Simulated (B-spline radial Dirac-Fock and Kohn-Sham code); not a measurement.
EELS cross sections of the Sb N3 edge

System: neutral antimony, configuration 1s2 2s2 2p6 3s2 3p6 3d10 4s2 4p6 4d10 5s2 5p3. Calculated with a radial finite-basis atomic code, using the first Born approximation with generalised oscillator strengths from a Dirac-Hartree-Slater potential (longitudinal and transverse terms; continuum final states only, so no white lines or fine structure). The edge is taken at 95.60 eV (tabulated value).

Edge shape dσ/dE in barn per eV:

```
E − edge (eV)  80 kV, 5 mrad  100 kV, 5 mrad  200 kV, 50 mrad
            1            179             167              257
            3            173             162              259
            6            163             152              260
           10            151             142              280
           15            143             136              365
           20            135             130              445
           30            106             102              397
           40           81.5            77.9              284
           50           66.4            63.3              204
           65           53.0            50.6              140
           80           44.4            42.5              109
          100           36.1            34.8             87.2
          125           28.4            27.7             71.6
          150           22.6            22.2             61.1
          200           14.5            14.5             45.8
          250           9.51            9.68             34.8
          300           6.41            6.63             26.7
```

For the first setting the maximum lies 1 eV above the edge. The intensity 300 eV above the edge is 3.6 % of the maximum.
